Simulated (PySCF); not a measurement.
PySCF input file for B(H)(Cl)(vinyl) (C₂H₄BCl), SMILES C=CBCl, CAM-B3LYP/def2-TZVPD. Geometry: B3LYP-D3(BJ)/def2-SVP. The values are those of a single conformer.

```python
import numpy as np
from pyscf import gto, scf, dft, lo
from pyscf.data import radii
from pyscf.prop.polarizability import rks as pol

mol = gto.M(
    atom='''
    B    -0.53815364   -0.03054311   -0.00000000
    H    -1.73426954    0.10692863    0.00000000
    Cl    0.08151847   -1.68047558    0.00000000
    C     0.41728075    1.17528779   -0.00000000
    C    -0.06709982    2.43230671    0.00000000
    H     1.50445188    1.03032085   -0.00000000
    H     0.57998587    3.31661245   -0.00000000
    H    -1.14629959    2.62137152    0.00000000
    ''',
    basis='def2-TZVPD',
    charge=0,
    spin=0,
    symmetry=True,
    max_memory=1600,
    verbose=4,
)
mf = dft.RKS(mol, xc='cam-b3lyp').density_fit(auxbasis='def2-universal-jkfit')
mf.grids.level = 3
mf.conv_tol = 1e-10
mf.max_cycle = 100
mf.kernel()
mf.analyze()

# [left out here: the lines that compute and print the populations, bond orders and multipoles]
```

It prints:

```
[...]
MO #128 (A' #89), energy= 2.0364553111421 occ= 0
MO #129 (A" #40), energy= 2.04358258354248 occ= 0
MO #130 (A' #90), energy= 2.06761202958815 occ= 0
MO #131 (A" #41), energy= 2.06982929899444 occ= 0
MO #132 (A' #91), energy= 2.1057550213877 occ= 0
MO #133 (A' #92), energy= 2.11128287542985 occ= 0
MO #134 (A' #93), energy= 2.12544705918094 occ= 0
MO #135 (A" #42), energy= 2.14200127209816 occ= 0
MO #136 (A' #94), energy= 2.17324312130212 occ= 0
MO #137 (A" #43), energy= 2.20506176650259 occ= 0
MO #138 (A' #95), energy= 2.22887473664971 occ= 0
MO #139 (A" #44), energy= 2.2765742338 occ= 0
MO #140 (A' #96), energy= 2.35236919536947 occ= 0
MO #141 (A" #45), energy= 2.37024262204454 occ= 0
MO #142 (A' #97), energy= 2.40827539599405 occ= 0
MO #143 (A' #98), energy= 2.46372166818474 occ= 0
MO #144 (A" #46), energy= 2.46581744651783 occ= 0
MO #145 (A' #99), energy= 2.49890838815566 occ= 0
MO #146 (A' #100), energy= 2.5060603334918 occ= 0
MO #147 (A" #47), energy= 2.53631184566064 occ= 0
MO #148 (A' #101), energy= 2.55331776692906 occ= 0
MO #149 (A' #102), energy= 2.59445560219084 occ= 0
MO #150 (A' #103), energy= 2.6755147704371 occ= 0
MO #151 (A' #104), energy= 2.69619606690124 occ= 0
MO #152 (A' #105), energy= 2.7318864431726 occ= 0
MO #153 (A' #106), energy= 2.78492066501267 occ= 0
MO #154 (A" #48), energy= 2.80882064740554 occ= 0
MO #155 (A' #107), energy= 2.87070625506652 occ= 0
MO #156 (A' #108), energy= 2.91607764313769 occ= 0
MO #157 (A" #49), energy= 2.92229634224517 occ= 0
MO #158 (A' #109), energy= 2.96529228214565 occ= 0
MO #159 (A' #110), energy= 3.00946949298045 occ= 0
MO #160 (A" #50), energy= 3.05813325642163 occ= 0
MO #161 (A' #111), energy= 3.07656390208276 occ= 0
MO #162 (A" #51), energy= 3.16248782651785 occ= 0
MO #163 (A' #112), energy= 3.19845704625259 occ= 0
MO #164 (A" #52), energy= 3.21716876416876 occ= 0
MO #165 (A" #53), energy= 3.2485609144538 occ= 0
MO #166 (A' #113), energy= 3.28761157150163 occ= 0
MO #167 (A" #54), energy= 3.34320598378443 occ= 0
MO #168 (A' #114), energy= 3.37638296755743 occ= 0
MO #169 (A' #115), energy= 3.44842412066481 occ= 0
MO #170 (A' #116), energy= 3.51004260849629 occ= 0
MO #171 (A" #55), energy= 3.54033392389888 occ= 0
MO #172 (A' #117), energy= 3.57916600086215 occ= 0
MO #173 (A' #118), energy= 3.59487700690596 occ= 0
MO #174 (A' #119), energy= 3.63429058312788 occ= 0
MO #175 (A" #56), energy= 3.63554594922019 occ= 0
MO #176 (A' #120), energy= 3.75397929117015 occ= 0
MO #177 (A' #121), energy= 3.87160059770918 occ= 0
MO #178 (A" #57), energy= 3.88062565916376 occ= 0
MO #179 (A' #122), energy= 4.08107937714357 occ= 0
MO #180 (A' #123), energy= 4.24529970385196 occ= 0
MO #181 (A' #124), energy= 4.37188843962235 occ= 0
MO #182 (A" #58), energy= 4.42805050039233 occ= 0
MO #183 (A' #125), energy= 4.63502976404397 occ= 0
MO #184 (A' #126), energy= 4.7607199710068 occ= 0
MO #185 (A' #127), energy= 4.77522297932061 occ= 0
MO #186 (A' #128), energy= 5.01271554597652 occ= 0
MO #187 (A" #59), energy= 10.9203771808275 occ= 0
MO #188 (A' #129), energy= 11.0316009681328 occ= 0
MO #189 (A' #130), energy= 11.4256468679873 occ= 0
MO #190 (A' #131), energy= 14.8298201868798 occ= 0
MO #191 (A' #132), energy= 22.3892854912798 occ= 0
MO #192 (A' #133), energy= 22.8210662433396 occ= 0
MO #193 (A' #134), energy= 25.6786368159687 occ= 0
 ** Mulliken pop on meta-lowdin orthogonal AOs  **
 ** Mulliken pop  **
pop of  0 B 1s            1.99969
pop of  0 B 2s            0.86884
pop of  0 B 3s            0.00586
pop of  0 B 4s            0.00019
pop of  0 B 5s            0.00037
pop of  0 B 6s            0.00024
pop of  0 B 2px           0.96369
pop of  0 B 2py           0.73215
pop of  0 B 2pz           0.32203
pop of  0 B 3px           0.00677
pop of  0 B 3py           0.00831
pop of  0 B 3pz           0.00050
pop of  0 B 4px           0.00068
pop of  0 B 4py           0.00121
pop of  0 B 4pz           0.00019
pop of  0 B 3dxy          0.00294
pop of  0 B 3dyz          0.00292
pop of  0 B 3dz^2         0.00176
pop of  0 B 3dxz          0.00058
pop of  0 B 3dx2-y2       0.00181
pop of  0 B 4dxy          0.00026
pop of  0 B 4dyz          0.00003
pop of  0 B 4dz^2         0.00008
pop of  0 B 4dxz          0.00002
pop of  0 B 4dx2-y2       0.00110
pop of  0 B 5dxy          0.00089
pop of  0 B 5dyz          0.00052
pop of  0 B 5dz^2         0.00012
pop of  0 B 5dxz          0.00003
pop of  0 B 5dx2-y2       0.00052
pop of  0 B 4f-3          0.00064
pop of  0 B 4f-2          0.00009
pop of  0 B 4f-1          0.00048
pop of  0 B 4f+0          0.00028
pop of  0 B 4f+1          0.00052
pop of  0 B 4f+2          0.00012
pop of  0 B 4f+3          0.00099
pop of  1 H 1s            0.98292
pop of  1 H 2s            0.00321
pop of  1 H 3s            0.00117
pop of  1 H 2px           0.00128
pop of  1 H 2py           0.00092
pop of  1 H 2pz           0.00006
pop of  1 H 3px           0.00033
pop of  1 H 3py           0.00160
pop of  1 H 3pz           0.00010
pop of  2 Cl 1s           1.99999
pop of  2 Cl 2s           1.99968
pop of  2 Cl 3s           1.80312
pop of  2 Cl 4s           0.00379
pop of  2 Cl 5s           0.00031
pop of  2 Cl 6s           0.00007
pop of  2 Cl 2px          1.99992
pop of  2 Cl 2py          1.99990
pop of  2 Cl 2pz          1.99991
pop of  2 Cl 3px          1.89536
pop of  2 Cl 3py          1.53976
pop of  2 Cl 3pz          1.81272
pop of  2 Cl 4px          0.00427
pop of  2 Cl 4py          0.00307
pop of  2 Cl 4pz          0.00038
pop of  2 Cl 5px          0.00013
pop of  2 Cl 5py          0.00028
pop of  2 Cl 5pz          0.00010
pop of  2 Cl 6px          0.00024
pop of  2 Cl 6py          0.00020
pop of  2 Cl 6pz          0.00023
pop of  2 Cl 7px          0.00004
pop of  2 Cl 7py          0.00015
pop of  2 Cl 7pz          0.00003
pop of  2 Cl 3dxy         0.00430
pop of  2 Cl 3dyz         0.00270
pop of  2 Cl 3dz^2        0.00276
pop of  2 Cl 3dxz         0.00033
pop of  2 Cl 3dx2-y2      0.00586
pop of  2 Cl 4dxy         0.00043
pop of  2 Cl 4dyz         0.00002
pop of  2 Cl 4dz^2        0.00010
pop of  2 Cl 4dxz         0.00003
pop of  2 Cl 4dx2-y2      0.00038
pop of  2 Cl 5dxy         0.00015
pop of  2 Cl 5dyz         0.00008
pop of  2 Cl 5dz^2        0.00011
pop of  2 Cl 5dxz         0.00002
pop of  2 Cl 5dx2-y2      0.00018
pop of  2 Cl 4f-3         0.00025
pop of  2 Cl 4f-2         0.00007
pop of  2 Cl 4f-1         0.00021
pop of  2 Cl 4f+0         0.00006
pop of  2 Cl 4f+1         0.00003
pop of  2 Cl 4f+2         0.00009
pop of  2 Cl 4f+3         0.00043
pop of  3 C 1s            1.99988
pop of  3 C 2s            0.99825
pop of  3 C 3s            0.00289
pop of  3 C 4s            0.00076
pop of  3 C 5s            0.00057
pop of  3 C 6s            0.00036
pop of  3 C 2px           1.12577
pop of  3 C 2py           1.09833
pop of  3 C 2pz           0.96319
pop of  3 C 3px           0.00294
pop of  3 C 3py           0.00382
pop of  3 C 3pz           0.00090
pop of  3 C 4px           0.00033
pop of  3 C 4py           0.00105
pop of  3 C 4pz           0.00011
pop of  3 C 3dxy          0.00140
pop of  3 C 3dyz          0.00059
pop of  3 C 3dz^2         0.00206
pop of  3 C 3dxz          0.00030
pop of  3 C 3dx2-y2       0.00106
pop of  3 C 4dxy          0.00053
pop of  3 C 4dyz          0.00001
pop of  3 C 4dz^2         0.00015
pop of  3 C 4dxz          0.00009
pop of  3 C 4dx2-y2       0.00125
pop of  3 C 5dxy          0.00026
pop of  3 C 5dyz          0.00029
pop of  3 C 5dz^2         0.00013
pop of  3 C 5dxz          0.00006
pop of  3 C 5dx2-y2       0.00063
pop of  3 C 4f-3          0.00029
pop of  3 C 4f-2          0.00001
pop of  3 C 4f-1          0.00039
pop of  3 C 4f+0          0.00024
pop of  3 C 4f+1          0.00042
pop of  3 C 4f+2          0.00001
pop of  3 C 4f+3          0.00105
pop of  4 C 1s            1.99989
pop of  4 C 2s            1.03237
pop of  4 C 3s            0.00296
pop of  4 C 4s            0.00049
pop of  4 C 5s            0.00023
pop of  4 C 6s            0.00020
pop of  4 C 2px           1.11976
pop of  4 C 2py           1.09349
pop of  4 C 2pz           0.88560
pop of  4 C 3px           0.00338
pop of  4 C 3py           0.00371
pop of  4 C 3pz           0.00107
pop of  4 C 4px           0.00027
pop of  4 C 4py           0.00110
pop of  4 C 4pz           0.00033
pop of  4 C 3dxy          0.00144
pop of  4 C 3dyz          0.00088
pop of  4 C 3dz^2         0.00194
pop of  4 C 3dxz          0.00005
pop of  4 C 3dx2-y2       0.00164
pop of  4 C 4dxy          0.00067
pop of  4 C 4dyz          0.00005
pop of  4 C 4dz^2         0.00008
pop of  4 C 4dxz          0.00001
pop of  4 C 4dx2-y2       0.00037
pop of  4 C 5dxy          0.00035
pop of  4 C 5dyz          0.00006
pop of  4 C 5dz^2         0.00014
pop of  4 C 5dxz          0.00001
pop of  4 C 5dx2-y2       0.00014
pop of  4 C 4f-3          0.00026
pop of  4 C 4f-2          0.00000
pop of  4 C 4f-1          0.00042
pop of  4 C 4f+0          0.00018
pop of  4 C 4f+1          0.00037
pop of  4 C 4f+2          0.00000
pop of  4 C 4f+3          0.00093
pop of  5 H 1s            0.87114
pop of  5 H 2s            0.00435
pop of  5 H 3s            0.00234
pop of  5 H 2px           0.00086
pop of  5 H 2py           0.00054
pop of  5 H 2pz           0.00031
pop of  5 H 3px           0.00020
pop of  5 H 3py           0.00125
pop of  5 H 3pz           0.00012
pop of  6 H 1s            0.86590
pop of  6 H 2s            0.00408
pop of  6 H 3s            0.00246
pop of  6 H 2px           0.00052
pop of  6 H 2py           0.00087
pop of  6 H 2pz           0.00041
pop of  6 H 3px           0.00063
pop of  6 H 3py           0.00047
pop of  6 H 3pz           0.00021
pop of  7 H 1s            0.86734
pop of  7 H 2s            0.00393
pop of  7 H 3s            0.00247
pop of  7 H 2px           0.00089
pop of  7 H 2py           0.00049
pop of  7 H 2pz           0.00045
pop of  7 H 3px           0.00029
pop of  7 H 3py           0.00083
pop of  7 H 3pz           0.00023
 [note: PySCF takes these on meta-Lowdin orbitals]
 ** Mulliken atomic charges  **
charge of    0B =      0.07259
charge of    1H =      0.00843
charge of    2Cl =     -0.08224
charge of    3C =     -0.21038
charge of    4C =     -0.15483
charge of    5H =      0.11891
charge of    6H =      0.12446
charge of    7H =      0.12307
Dipole moment(X, Y, Z, Debye):  0.07023,  2.04489,  0.00000
Mulliken charges [ 0.206  -0.0463 -0.2347 -0.1538 -0.5125  0.2497  0.2489  0.2428] spin [0. 0. 0. 0. 0. 0. 0. 0.]
lowdin charges [-0.6729  0.0388  0.6121 -0.197   0.0049  0.0817  0.0675  0.0648] spin [0. 0. 0. 0. 0. 0. 0. 0.]
meta_lowdin charges [ 0.0726  0.0084 -0.0822 -0.2104 -0.1548  0.1189  0.1245  0.1231] spin [0. 0. 0. 0. 0. 0. 0. 0.]
IAO charges [ 0.1099  0.008  -0.081  -0.2839 -0.2113  0.1512  0.1549  0.1523] spin [0. 0. 0. 0. 0. 0. 0. 0.]
bond order B1-H2: Mayer 0.976, Wiberg (Lowdin) 0.813
bond order B1-Cl3: Mayer 1.191, Wiberg (Lowdin) 2.325
bond order H2-Cl3: Mayer 0.005, Wiberg (Lowdin) 0.191
bond order B1-C4: Mayer 1.143, Wiberg (Lowdin) 1.278
bond order H2-C4: Mayer -0.000, Wiberg (Lowdin) 0.173
bond order Cl3-C4: Mayer -0.033, Wiberg (Lowdin) 0.328
bond order B1-C5: Mayer 0.070, Wiberg (Lowdin) 0.472
bond order C4-C5: Mayer 1.708, Wiberg (Lowdin) 2.031
bond order B1-H6: Mayer 0.005, Wiberg (Lowdin) 0.172
bond order C4-H6: Mayer 0.892, Wiberg (Lowdin) 0.824
bond order C5-H6: Mayer -0.006, Wiberg (Lowdin) 0.231
bond order C4-H7: Mayer 0.022, Wiberg (Lowdin) 0.232
bond order C5-H7: Mayer 0.923, Wiberg (Lowdin) 0.889
bond order C4-H8: Mayer -0.015, Wiberg (Lowdin) 0.234
bond order C5-H8: Mayer 0.942, Wiberg (Lowdin) 0.872
bond order H7-H8: Mayer 0.010, Wiberg (Lowdin) 0.116
dipole / D [0.0702 2.0449 0.    ] traceless quadrupole (Buckingham) / D A [[-0.1698 -0.1812  0.    ]
 [-0.1812  2.5987  0.    ]
 [ 0.      0.     -2.4288]]
ESP charges [ 0.1863 -0.0478 -0.1506 -0.0974 -0.3391  0.1009  0.1763  0.1714]
Isotropic polarizability 56.5991119363
Polarizability anisotropy 37.6870591685
```

Self-consistency was reached.
